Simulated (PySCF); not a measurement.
## [Ra(PH3)]2+ at several levels of theory

Computed with PySCF 2.14.0 (density fitting, no spin-orbit coupling) at the geometry relaxed with PBE0:

```xyz
5
[Ra(PH3)]2+ (singlet)
Ra    0.0000    0.0000   -0.4729
P     0.0000    0.0000    2.9053
H     1.2557    0.0000    3.5654
H    -0.6279    1.0875    3.5654
H    -0.6279   -1.0875    3.5654
```

```tsv
level	basis	state	HOMO (eV)	gap (eV)	charge on Ra1 (e)	dipole about the centre of mass (D)	largest force component (eV/Å)
PBE0	Ra CRENBL with ECP78, P def2-SVP, H def2-SVP	singlet	-16.73	6.36	1.80	0.85	0.01
revPBE	the same	singlet	-15.60	4.56	1.78	1.03	0.30
PBE0	Ra CRENBL with ECP78, P def2-TZVP, H def2-TZVP	singlet	-16.68	6.33	1.83	0.93	0.22
```

Charges are Mulliken's, which hang on the basis. The relaxation used the grid (50, 194), these runs (75, 302) or, all-electron (x2c bases, spin-free X2C Hamiltonian), (99, 590).

(1) What does CAM-B3LYP with Ra CRENBL with ECP78, P def2-SVP, H def2-SVP give here?

Results:

(1) state singlet, HOMO (eV) -17.96, gap (eV) 8.19, charge on Ra1 (e) 1.79, dipole about the centre of mass (D) 0.65, largest force component (eV/Å) 0.20. Time: 1.8 s on 2 threads of Arm Neoverse V2 (shared host), from an already converged density.
